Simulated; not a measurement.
Reactions of CH$_{3}$BCl$_{2}$, SMILES `ClBCCl`.

Calculated with an electronic-structure code (gas phase, PBE0-D4/def2-TZVP geometries, no zero-point term in ΔE). CCSD(T)/CBS is the MP2 limit (def2-TZVPP, def2-QZVPP) plus CCSD(T) − MP2 in def2-TZVPP, frozen cores. This one scheme is used for every species. DFT in def2-TZVPP. Elements past krypton have def2 core potentials. For Br, Ga, I, In, Se, Te outer-core shells are correlated without core-valence functions, which leaves a few kJ/mol of doubt a bond. Scalar relativity is left out up to krypton. Each species was taken in one conformer, which may not be the lowest.

```tsv
reaction	CCSD(T)/CBS(def2) (kJ/mol)
`ClBCCl` + `BC[SiH3]` → `BC([SiH3])BCl` + `CCl`	?
`ClBCCl` + HCl → `ClCCl` + `BCl`	78
`ClBCCl` + `[CH3][Ga]([CH3])[TeH]` → `[CH3][Ga]([CH3])[BH]Cl` + `ClC[TeH]`	195
`ClBCCl` + `[SiH3][SeH]` → `[SiH3][Se]BCl` + `CCl`	-74
`ClBCCl` + `C[B](F)[AlH2]` → `CB(F)BCl` + `[AlH2][CH2]Cl`	-5
`ClBCCl` + `[OH][In]([F])[Br]` → `FB(Cl)CCl` + `[OH][InH][Br]`	-90
`ClBCCl` + HI → `ClCI` + `BCl`	?
`ClBCCl` + H₂ → `CBCl` + HCl	-96
`ClBCCl` + `OC(F)(F)F` → `FC(F)(F)OBCl` + `CCl`	-114
`ClBCCl` + `[CH3][AlH2]` → `[AlH2][BH]Cl` + `CCCl`	?
```

Question: Fill in the missing values. (Best estimate.)

Answer: The calculation gave: `ClBCCl` + `BC[SiH3]` → `BC([SiH3])BCl` + `CCl`: -35.9 kJ/mol; `ClBCCl` + HI → `ClCI` + `BCl`: +58.7 kJ/mol; `ClBCCl` + `[CH3][AlH2]` → `[AlH2][BH]Cl` + `CCCl`: +65.3 kJ/mol.

Largest T1 diagnostic: 0.014, for `[OH][In]([F])[Br]`.

Wall-clock times of runs on species here (2 to 12 atoms): PBE0-D4/def2-TZVPP single point (27 runs), 0.05 to 8.1 s each; PBE0-D4/def2-TZVP vibrational analysis (24 runs), 0.15 s to 3.9 min each. They ran on 2 to 4 threads of various AMD EPYC and Arm Neoverse processors (where recorded). Some hosts were shared, so the times are rough. The program was a development build.
